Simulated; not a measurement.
Reactions of `C[C](F)(Cl)[GeH3]`.

Computed with an electronic-structure code on PBE0-D4/def2-TZVP structures; ΔE is electronic, products minus reactants. CBS: MP2 limit from def2 TZ/QZ plus the TZ coupled-cluster correction, frozen cores. This one scheme is used for every species, atoms too. DFT in def2-TZVPP. Open shells (•) are unrestricted, without spin–orbit coupling. Spin–orbit coupling would lower the free atoms: a little for C, Cl, F; clearly for Ge. Bonds to Ge are less sure, by a few kJ/mol each and by 10 to 20 or more in all where they break to atoms, as the def2 sets lack core-valence functions. Scalar relativity is left out up to krypton. Each species was taken in one conformer, which may not be the lowest. Close contacts that the SMILES don't draw, and that count in the energies: Cl···B 2.11 Å in `B[C](F)(Cl)[GeH3]`.

```
                                                             reaction  ωB97M-V (kJ/mol)  CCSD(T)/CBS(def2) (kJ/mol)
                `C[C](F)(Cl)[GeH3]` + BH₃ → `B[C](F)(Cl)[GeH3]` + CH₄               -54                         -48
                `C[C](F)(Cl)[GeH3]` + NH₃ → `[NH2][GeH3]` + `CC(F)Cl`               -27                         -24
                   `C[C](F)(Cl)[GeH3]` + H₂ → `C[CH](Cl)[GeH3]` + H–F               -87                        -101
`C[C](F)(Cl)[GeH3]` + `O[SiH](F)S` → `O[SiH](F)[S][GeH3]` + `CC(F)Cl`               -82                         -79
                   `C[C](F)(Cl)[GeH3]` → 2 C• + Cl• + F• + Ge• + 6 H•              3674                        3681
                           `C[C](F)(Cl)[GeH3]` → `CC(F)Cl` + `[GeH2]`               129                         141
                `C[C](F)(Cl)[GeH3]` + `BS` → `B[S][GeH3]` + `CC(F)Cl`               -71                         -69
```

Largest T1 diagnostic: 0.015, for `BS`.

Wall-clock times of runs on species here (2 to 11 atoms): PBE0-D4/def2-TZVPP single point (15 runs), 0.05 to 7.5 s each on 2 to 4 threads; CCSD(T)/def2-TZVPP single point (15 runs), 0.1 s to 4.5 min each on 2 to 4 threads, plus one NVIDIA H100 GPU for one of the runs. They ran on various AMD EPYC, Arm Neoverse and Intel Xeon processors (where recorded). Some hosts and some GPUs were shared, so the times are rough. The program was a development build.
